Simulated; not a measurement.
Consider the homolysis of the B–C bond: `CB(C)C[SiH3]` → `C[B]C`• + `[CH2][SiH3]`•.

Isolated molecules relaxed with PBE0-D4/def2-TZVP; ΔE leaves out vibrations. CCSD(T)/CBS is the MP2 limit (def2-TZVPP, def2-QZVPP) plus CCSD(T) − MP2 in def2-TZVPP, frozen cores. This one scheme is used for every species. DFT in def2-TZVPP. B3LYP here is the variant with VWN-RPA as its local correlation; programs differ in this. HSE06 is defined as in plane-wave codes. No spin–orbit coupling; open shells (•) take unrestricted orbitals. One conformer a species, not always the lowest.

(1) What is ΔE at CCSD(T)/CBS? (An estimate is asked.)

(2) What do these levels give: BLYP-D4, B97M-V, HSE06-D4, ωB97X-V, r2SCAN, B3LYP, r2SCAN0, HSE06, CAM-B3LYP, LC-ωPBE, HF/def2-TZVPP, SCS-MP2/def2-TZVPP? (An estimate is asked.)

Largest T1 diagnostic among the species: 0.012.

Answers

(1) The calculation gave: +457.5 kJ/mol.

(2) Computed: BLYP-D4 429.4, B97M-V 445.8, HSE06-D4 443.8, ωB97X-V 456.4, r2SCAN 418.7, B3LYP 416.1, r2SCAN0 419.2, HSE06 433.3, CAM-B3LYP 429.3, LC-ωPBE 433.4, HF/def2-TZVPP 321.0, SCS-MP2/def2-TZVPP 459.0 kJ/mol.

Leaving LDA and LC-ωPBE aside and taking each functional with its dispersion term where it has one, the values, not all of them listed here, spread over 39.5 kJ/mol, from r2SCAN-D4 to ωB97M-V. LDA lies +73.9 kJ/mol from PBE without D4, its usual overbinding. At CCSD(T), def2-SVP lies −10.3 kJ/mol from the extrapolated value and def2-TZVPP −7.2 kJ/mol: correlation converges slowly with the basis, and small sets miss more of it in the bonded molecule than in its fragments.

Wall times of runs on species here (7 to 16 atoms): HSE06-D4/def2-TZVPP single point, 2.4 s on 2 threads; CCSD(T)/def2-SVP single point (3 runs), 1.2 to 9.5 s each on 2 to 4 threads; PBE0-D4/def2-TZVP relaxation (3 runs), 9.5 s to 2.2 min each on 2 to 4 threads; PBE0-D4/def2-TZVP vibrational analysis (3 runs), 43 s to 4.9 min each on 2 to 4 threads. The processor was Arm Neoverse V1 (where recorded). Some hosts were shared, so the times are rough. The program was a development build.
